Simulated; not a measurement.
The numbers below are computed, except where a source is named.
Problem. The mendelevium ion Md+, 100 electrons, occupied as [Xe] 4f14 5d10 5f13 6s1 6p6 7s2 (not the ground configuration). Code: a radial shooting solver on a logarithmic mesh with Libxc functionals. Model: Dirac Kohn-Sham, LDA (Slater exchange, Perdew-Wang correlation), spin-unpolarised, spherical densities, finite nucleus; open shells are shared between the two j in proportion to 2j + 1; Fermi nuclear charge, rms radius 5.89 fm (estimated from 0.836 A^(1/3) + 0.57 fm). Some entries of the table are withheld. Estimate them.

orbital,occ.,eigenvalue (Ry),<r> (bohr)
1s1/2,2,-10706.82,0.01182
2s1/2,2,-2075.211,0.04868
2p1/2,2,-2011.665,0.03878
2p3/2,4,-1559.506,0.05032
3s1/2,2,(1),0.1274
3p1/2,2,-509.4587,0.1189
3p3/2,4,-402.7703,0.1395
3d3/2,4,-355.3710,0.1196
3d5/2,6,-335.0156,0.1255
4s1/2,2,-145.0186,0.2747
4p1/2,2,-130.9586,0.2713
4p3/2,4,-101.8504,0.3106
4d3/2,4,-79.58828,(2)
4d5/2,6,-74.44926,(3)
4f5/2,6,-45.07838,0.2971
4f7/2,8,-43.64196,0.3024
5s1/2,2,(4),0.5565
5p1/2,2,-28.22869,0.5720
5p3/2,4,-20.57906,0.6546
5d3/2,4,-11.96918,0.7138
5d5/2,6,-10.84286,0.7420
6s1/2,1,-5.43294,1.223
6p1/2,2,(5),1.355
6p3/2,4,(6),1.627
5f5/2,5.57143,-1.40173,1.038
5f7/2,7.42857,-1.23859,1.075
7s1/2,2,-0.84374,3.235

Solution. 
(1) 3s1/2 eigenvalue (Ry): -539.4200
(2) 4d3/2 <r> (bohr): 0.3038
(3) 4d5/2 <r> (bohr): 0.3150
(4) 5s1/2 eigenvalue (Ry): -34.10487
(5) 6p1/2 eigenvalue (Ry): -3.65582
(6) 6p3/2 eigenvalue (Ry): -2.45205

Time and hardware: the calculation behind this took 0.26 s of wall time on one thread (processor not recorded).
